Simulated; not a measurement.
A made-up structure of C$_{3}$H$_{3}$B, singlet:

B1  (1.330, -1.419, -0.075)
C2  (-0.345, 0.523, 0.434)
C3  (0.558, -0.524, 0.159)
C4  (-1.221, 1.099, -0.476)
H5  (-1.901, 1.560, -1.145)
H6  (-0.361, 0.920, 1.452)
H7  (2.068, -2.273, -0.294)
(Å)

It is relaxed with PBE-D4/def2-SVP and then PBE0-D4/def2-TZVP. Atoms count as bonded within 1.22 times the sum of their covalent radii (H–H: 0.88 Å). The end point is not checked to be a true minimum.

Does its bonding change? (Judge from chemistry; the calculation decides.)

The calculation gives: Yes. Formed: C3–C4; broken: none.

Where it ends: The first stage lowers the energy by 2.94 eV in 9 steps. It ends as C₃H₃B ([BH][C]1[CH][CH]1):
```
7
angstrom
B 1.1221 -1.2839 -0.2949
C -0.4206 0.7369 0.7943
C 0.2399 -0.2704 -0.0521
C -0.8118 0.6882 -0.4300
H -1.4254 1.0244 -1.2467
H -0.4555 1.1453 1.7885
H 1.8798 -2.1543 -0.5037
```

Labels in which every atom is bracketed show which atoms are joined, not bond orders.

For scale, one of the runs: PBE0-D4/def2-TZVP relaxation, 142 basis functions, launched by `dft run in.yaml --threads 2 --pin off --events-out ev --progress --plain --max-ram 4352MiB`. The run took about 22 s on 2 CPU threads of an Intel Xeon Platinum 8259CL (shared host).
